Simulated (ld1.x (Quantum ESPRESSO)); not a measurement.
# Building the PAW potential for Ta (Z = 73) (PBE, fully relativistic).

```
Element                 : Ta
Generator               : ld1.x (Quantum ESPRESSO) 7.5
Type                    : PAW
Functional              : PBE
Relativity              : fully relativistic
Frozen core             : [Kr] 4d10 4f14
Valence charge          : 13
Reference configuration : 5s2 5p6 5d3 6s2 6p0
Partial waves           : 5s (bound): rcut 1.65, rcutus 1.80 bohr; 6s (bound): rcut 1.65, rcutus 1.80 bohr; 5p (bound): rcut 1.70, rcutus 2.00 bohr; 6p (bound, empty): rcut 1.70, rcutus 2.00 bohr; 5d (bound): rcut 1.75, rcutus 2.10 bohr; 5d channel at 0.05 Ry: rcut 1.75, rcutus 2.10 bohr
Local potential         : all-electron potential smoothed inside 1.45 bohr (lloc = -1)
Core correction         : Bessel-smoothed model core inside 1.35 bohr
Augmentation charge     : BESSEL, radius 1.25 bohr
```

Open shells are filled in proportion to 2j + 1 (rel_dist='average').

All-electron outer shells of the reference configuration (PBE, scalar-relativistic, ld1.x):

| shell | level (eV) | outermost node (bohr) | outermost maximum (bohr) |
| --- | --- | --- | --- |
| 4d | -222.19 | 0.22 | 0.46 |
| 5s | -73.00 | 0.54 | 0.98 |
| 5p | -39.40 | 0.58 | 1.13 |
| 4f | -24.70 | – | 0.44 |
| 6s | -5.44 | 1.32 | 2.78 |
| 5d | -3.59 | 0.65 | 1.58 |
| 6p | -1.39 | 1.60 | 3.89 |

Calculated quality:

- Largest excitation error: -125 meV (all-electron minus pseudo) for 5s2 5p6 5d1 6s0 6p0, out of 7 test configurations

The ghost test of this file was not conclusive.

Generation and tests took about 4.3 s on one core of a shared server CPU.
